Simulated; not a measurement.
Species: the americium ion Am+. Configuration: [Rn] 5f7 7s1. All-electron calculation, non-relativistic Kohn-Sham, LDA (Slater exchange, Perdew-Wang correlation), spin-polarised, spherical densities, point nucleus; open shells are filled with parallel spins first (spin-orbit coupling, left out, can overturn this in heavy ions); relativity is left out, which matters for an element this heavy. Program: a radial shooting solver on a logarithmic mesh with Libxc functionals.

Unscreened Slater integrals over Kohn-Sham orbitals (eV). They are taken over the spin-up orbitals.

integral     value
F0(7s,7s)   5.8086
F0(7s,5f)   7.4203
G3(7s,5f)  0.31370
F0(7s,6p)   7.1522
G1(7s,6p)  0.51235
F0(7s,6s)   7.2417
G0(7s,6s)  0.29497
F0(5f,5f)   20.864
F2(5f,5f)   10.343
F4(5f,5f)   6.7414
F6(5f,5f)   4.9447
F0(5f,6p)   15.485
F2(5f,6p)   6.4436
G2(5f,6p)   3.8318
G4(5f,6p)   2.8791
F0(5f,6s)   16.904
G3(5f,6s)   4.1647
F0(6p,6p)   13.391
F2(6p,6p)   7.3080
F0(6p,6s)   14.161
G1(6p,6s)   9.6967
F0(6s,6s)   15.118

Derived for the open shells (J is the average intra-shell exchange parameter used in DFT+U). 5f: F4/F2 = 0.652, F6/F2 = 0.478, J = (286 F2 + 195 F4 + 250 F6)/6435 = 0.8561 eV.

Timing: the run behind this needed 0.48 s of wall time on one thread (processor not recorded).
